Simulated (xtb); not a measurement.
Species: ortho-carborane (charge 0, multiplicity 1).

All values below come from GFN2-xTB run with xtb.

```
xtb start.xyz --ohess tight --gfn 2 --chrg 0 --uhf 0 --iterations 400

# start.xyz
24

C     -0.718700     1.163200     0.652100
C      0.472700     1.390500    -0.369700
B     -0.531900    -1.566800     0.415200
B      1.036900    -0.930600     1.003500
B     -1.029600     0.868000    -1.010400
B      0.868000     0.807600     1.194700
B     -0.496400    -0.236700     1.590800
B      0.809600    -1.311300    -0.732700
B     -0.863600    -0.870400    -1.202400
B      0.498900     0.211000    -1.594100
B      1.655200     0.173900    -0.250900
B     -1.652800    -0.199200     0.248200
H     -1.172500     2.055200     1.066400
H      0.741500     2.419700    -0.572500
H     -0.911800    -2.640400     0.713000
H      1.751400    -1.554100     1.699600
H     -1.668500     1.675800    -1.576000
H      1.355100     1.579700     1.934600
H     -0.905700    -0.226900     2.693100
H      1.378200    -2.204000    -1.247100
H     -1.462600    -1.452200    -2.031600
H      0.876400     0.537200    -2.658600
H      2.773000     0.476200    -0.455600
H     -2.802900    -0.165500     0.490400
```

Output:

```
[...]
     3   5 B    3.664 --    15 H    0.974     7 B    0.531    12 B    0.531
                             8 B    0.523     9 B    0.508     4 B    0.508
     4   5 B    3.665 --    16 H    0.973     6 B    0.555    11 B    0.515
                             7 B    0.515     8 B    0.508     3 B    0.508
     5   5 B    3.551 --    17 H    0.969     9 B    0.555     2 C    0.490
                             1 C    0.489    10 B    0.459    12 B    0.459
     6   5 B    3.551 --    18 H    0.969     4 B    0.555     1 C    0.490
                             2 C    0.489     7 B    0.459    11 B    0.459
     7   5 B    3.608 --    19 H    0.968     1 C    0.581     3 B    0.531
                             4 B    0.515     6 B    0.459    12 B    0.444
     8   5 B    3.664 --    20 H    0.974    11 B    0.531    10 B    0.531
                             3 B    0.523     4 B    0.508     9 B    0.508
     9   5 B    3.665 --    21 H    0.973     5 B    0.555    10 B    0.515
                            12 B    0.515     3 B    0.508     8 B    0.508
    10   5 B    3.608 --    22 H    0.968     2 C    0.581     8 B    0.531
                             9 B    0.515     5 B    0.459    11 B    0.444
    11   5 B    3.608 --    23 H    0.968     2 C    0.581     8 B    0.531
                             4 B    0.515     6 B    0.459    10 B    0.444
    12   5 B    3.608 --    24 H    0.968     1 C    0.581     3 B    0.531
                             9 B    0.515     5 B    0.459     7 B    0.444
    13   1 H    0.999 --     1 C    0.979
    14   1 H    0.999 --     2 C    0.979
    15   1 H    0.989 --     3 B    0.974
    16   1 H    0.989 --     4 B    0.973
    17   1 H    0.987 --     5 B    0.969
    18   1 H    0.987 --     6 B    0.969
    19   1 H    0.988 --     7 B    0.968
    20   1 H    0.989 --     8 B    0.974
    21   1 H    0.989 --     9 B    0.973
    22   1 H    0.988 --    10 B    0.968
    23   1 H    0.988 --    11 B    0.968
    24   1 H    0.988 --    12 B    0.968
 ---------------------------------------------------------------------------

Topologies differ in total number of bonds
Writing topology from bond orders to xtbtopo.mol

molecular dipole:
                 x           y           z       tot (Debye)
 q only:       -0.032       0.334       0.037
   full:       -0.192       1.989       0.220       5.109
molecular quadrupole (traceless):
                xx          xy          yy          xz          yz          zz
 q only:       -0.534      -0.158       1.050       0.023       0.179      -0.516
  q+dip:       -2.675      -0.616       5.921      -2.052       0.831      -3.247
   full:       -2.385      -0.563       5.229      -1.660       0.746      -2.843

           -------------------------------------------------
          |                Geometry Summary                 |
           -------------------------------------------------

      molecular mass/u    :      144.2270413
   center of mass at/Å    :        0.0011971      -0.0124819      -0.0013757
  moments of inertia/u·Å² :        0.3045015E+03   0.3089644E+03   0.3100179E+03
rotational constants/cm⁻¹ :        0.5536140E-01   0.5456174E-01   0.5437632E-01

 * 42 selected distances

     #   Z          #   Z                                           value/Å
     1   6 C        2   6 C                                       1.5847281
     3   5 B        4   5 B                                       1.7922302 (max)
     1   6 C        5   5 B                                       1.7167287
     2   6 C        5   5 B                                       1.7165233
     1   6 C        6   5 B                                       1.7164807
     2   6 C        6   5 B                                       1.7166686
     4   5 B        6   5 B                                       1.7563979
     1   6 C        7   5 B                                       1.6999936
     3   5 B        7   5 B                                       1.7759067
     4   5 B        7   5 B                                       1.7821709
     6   5 B        7   5 B                                       1.7622374
     3   5 B        8   5 B                                       1.7845040
     4   5 B        8   5 B                                       1.7921418
     3   5 B        9   5 B                                       1.7921770
     5   5 B        9   5 B                                       1.7562968
     8   5 B        9   5 B                                       1.7922128
     2   6 C       10   5 B                                       1.6999541
     5   5 B       10   5 B                                       1.7621516
     8   5 B       10   5 B                                       1.7758900
     9   5 B       10   5 B                                       1.7821332
     2   6 C       11   5 B                                       1.6999724
     4   5 B       11   5 B                                       1.7821469
     6   5 B       11   5 B                                       1.7623086
     8   5 B       11   5 B                                       1.7758847
    10   5 B       11   5 B                                       1.7722741
     1   6 C       12   5 B                                       1.6999453
     3   5 B       12   5 B                                       1.7759134
     5   5 B       12   5 B                                       1.7622625
     7   5 B       12   5 B                                       1.7722879
     9   5 B       12   5 B                                       1.7821498
     1   6 C       13   1 H                                       1.0832956
     2   6 C       14   1 H                                       1.0832761 (min)
     3   5 B       15   1 H                                       1.1765551
     4   5 B       16   1 H                                       1.1761727
     5   5 B       17   1 H                                       1.1755978
     6   5 B       18   1 H                                       1.1755878
     7   5 B       19   1 H                                       1.1762920
     8   5 B       20   1 H                                       1.1765696
     9   5 B       21   1 H                                       1.1761799
    10   5 B       22   1 H                                       1.1762992
    11   5 B       23   1 H                                       1.1762960
    12   5 B       24   1 H                                       1.1763026

 * 5 distinct bonds (by element types)

   Z      Z             #   av. dist./Å        max./Å        min./Å
   1 H    5 B          10     1.1761853     1.1765696     1.1755878
   5 B    5 B          21     1.7757942     1.7922302     1.7562968
   1 H    6 C           2     1.0832859     1.0832956     1.0832761
   5 B    6 C           8     1.7082833     1.7167287     1.6999453
   6 C    6 C           1     1.5847281     1.5847281     1.5847281

           -------------------------------------------------
          |               Frequency Printout                |
           -------------------------------------------------
 projected vibrational frequencies (cm⁻¹)
eigval :       -0.00    -0.00    -0.00     0.00     0.00     0.00
eigval :      367.80   394.93   402.43   413.42   417.04   448.07
eigval :      453.57   465.34   474.50   481.37   510.51   546.59
eigval :      560.01   584.45   641.21   653.88   677.79   681.12
eigval :      686.20   696.56   697.01   699.01   713.42   724.09
eigval :      760.61   770.64   776.06   779.36   807.67   840.75
eigval :      851.79   861.73   872.88   883.61   887.62   905.85
eigval :      916.47   918.45   923.84   929.01   933.64   941.99
eigval :      945.08   945.13   946.66   962.77   973.07   997.50
eigval :     1006.74  1024.57  1064.06  1094.31  1114.38  1181.37
eigval :     2581.46  2582.62  2582.99  2586.41  2587.99  2589.98
eigval :     2593.78  2594.27  2599.96  2612.24  3025.44  3034.48
 reduced masses (amu)
   1: 10.10   2: 10.09   3:  8.93   4:  9.26   5:  9.78   6:  9.15   7:  9.65   8:  9.64
   9:  9.69  10:  9.91  11:  9.85  12: 10.31  13: 10.35  14: 10.36  15: 10.58  16: 10.50
  17:  9.51  18:  9.52  19:  9.44  20:  9.79  21: 10.08  22: 10.10  23:  9.76  24:  9.92
  25:  9.97  26:  8.10  27:  9.46  28:  9.37  29:  7.14  30:  8.21  31:  7.90  32:  7.72
  33:  8.09  34:  6.45  35:  7.54  36:  1.44  37:  4.95  38:  1.62  39:  3.22  40:  5.96
  41:  4.42  42:  3.57  43:  3.03  44:  3.08  45:  4.32  46:  2.60  47:  2.41  48:  2.86
  49:  4.28  50:  2.49  51:  2.53  52:  3.06  53:  2.80  54:  4.04  55:  4.62  56:  4.83
  57:  2.16  58:  3.38  59:  3.54  60:  3.56  61:  1.78  62:  1.77  63:  1.78  64:  1.79
  65:  1.79  66:  1.79  67:  1.82  68:  1.81  69:  1.84  70:  1.86  71:  1.81  72:  1.84
 IR intensities (km·mol⁻¹)
   1:  0.11   2:  0.02   3:  2.24   4:  2.46   5:  0.79   6:  0.08   7:  0.00   8:  0.03
   9:  0.02  10:  0.17  11:  0.00  12:  0.00  13:  0.06  14:  0.11  15:  0.04  16:  0.09
  17:  0.39  18:  0.71  19:  0.25  20:  0.00  21:  0.14  22:  0.22  23:  0.00  24:  0.03
  25:  0.83  26: 23.94  27:  4.41  28:  0.20  29: 14.94  30: 12.92  31:  0.13  32:  5.22
  33:  0.00  34: 12.19  35: 10.52  36:  0.12  37: 15.97  38:  0.00  39:  0.10  40:  5.68
  41:  0.00  42:  1.46  43:  4.10  44:  1.67  45:  0.08  46:  0.02  47:  0.00  48:  0.62
  49:  0.36  50:  0.01  51:  8.85  52:  9.49  53:  0.00  54: 77.25  55:147.87  56:179.54
  57:  0.00  58: 14.18  59: 87.07  60:  5.71  61:  1.61  62:  5.05  63: 10.69  64:  0.02
  65: 61.64  66: 72.90  67:632.79  68:389.82  69:592.56  70: 26.91  71: 21.01  72: 73.63
 Raman intensities (Ä⁴*amu⁻¹)
   1:  0.00   2:  0.00   3:  0.00   4:  0.00   5:  0.00   6:  0.00   7:  0.00   8:  0.00
Molecule has the following symmetry elements: (C2) 2*(sigma)
It seems to be the C2v point group
   9:  0.00  10:  0.00  11:  0.00  12:  0.00  13:  0.00  14:  0.00  15:  0.00  16:  0.00
  17:  0.00  18:  0.00  19:  0.00  20:  0.00  21:  0.00  22:  0.00  23:  0.00  24:  0.00
  25:  0.00  26:  0.00  27:  0.00  28:  0.00  29:  0.00  30:  0.00  31:  0.00  32:  0.00
  33:  0.00  34:  0.00  35:  0.00  36:  0.00  37:  0.00  38:  0.00  39:  0.00  40:  0.00
  41:  0.00  42:  0.00  43:  0.00  44:  0.00  45:  0.00  46:  0.00  47:  0.00  48:  0.00
  49:  0.00  50:  0.00  51:  0.00  52:  0.00  53:  0.00  54:  0.00  55:  0.00  56:  0.00
  57:  0.00  58:  0.00  59:  0.00  60:  0.00  61:  0.00  62:  0.00  63:  0.00  64:  0.00
  65:  0.00  66:  0.00  67:  0.00  68:  0.00  69:  0.00  70:  0.00  71:  0.00  72:  0.00
 output can be read by thermo (or use thermo option).
 writing <g98.out> molden fake output.
 recommended (thermochemical) frequency scaling factor: 1.0
           -------------------------------------------------
          |             Thermodynamic Functions             |
           -------------------------------------------------

c2v symmetry found (for desy threshold:  0.10E+00) used in thermo

          ...................................................
          :                      SETUP                      :
          :.................................................:
          :  # frequencies                          66      :
          :  # imaginary freq.                       0      :
          :  linear?                             false      :
          :  only rotor calc.                    false      :
          :  symmetry                              c2v      :
          :  rotational number                       2      :
          :  scaling factor                  1.0000000      :
          :  rotor cutoff                   50.0000000 cm⁻¹ :
          :  imag. cutoff                  -20.0000000 cm⁻¹ :
          :.................................................:

    mode    ω/cm⁻¹     T·S(HO)/kcal·mol⁻¹    T·S(FR)/kcal·mol⁻¹   T·S(vib)
   ------------------------------------------------------------------------
   ------------------------------------------------------------------------

   temp. (K)  partition function   enthalpy   heat capacity  entropy
                                   cal/mol     cal/K/mol   cal/K/mol   J/K/mol
 298.15  VIB   11.1                 3963.762     41.449     18.077
         ROT  0.206E+06              888.752      2.981     27.299
         INT  0.229E+07             4852.514     44.430     45.376
         TR   0.168E+28             1481.254      4.968     40.791
         TOT                        6333.7683    49.3982    86.1669   360.5222

       T/K    H(0)-H(T)+PV         H(T)/Eh          T*S/Eh         G(T)/Eh
   ------------------------------------------------------------------------
    298.15    0.100935E-01    0.176809E+00    0.409407E-01    0.135868E+00
   ------------------------------------------------------------------------

         :::::::::::::::::::::::::::::::::::::::::::::::::::::
         ::                  THERMODYNAMIC                  ::
         :::::::::::::::::::::::::::::::::::::::::::::::::::::
         :: total free energy         -22.616210550545 Eh   ::
         ::.................................................::
         :: total energy              -22.752078646803 Eh   ::
         :: zero point energy           0.166715250804 Eh   ::
         :: G(RRHO) w/o ZPVE           -0.030847154546 Eh   ::
         :: G(RRHO) contrib.            0.135868096258 Eh   ::
         :::::::::::::::::::::::::::::::::::::::::::::::::::::

optimized geometry written to: xtbopt.xyz

           -------------------------------------------------
          | TOTAL ENERGY              -22.752078646803 Eh   |
          | TOTAL ENTHALPY            -22.575269893707 Eh   |
          | TOTAL FREE ENERGY         -22.616210550545 Eh   |
          | GRADIENT NORM               0.000106414884 Eh/α |
          | HOMO-LUMO GAP               5.855879510966 eV   |
           -------------------------------------------------

------------------------------------------------------------------------
```

Cost: around 4 core-seconds (rough).
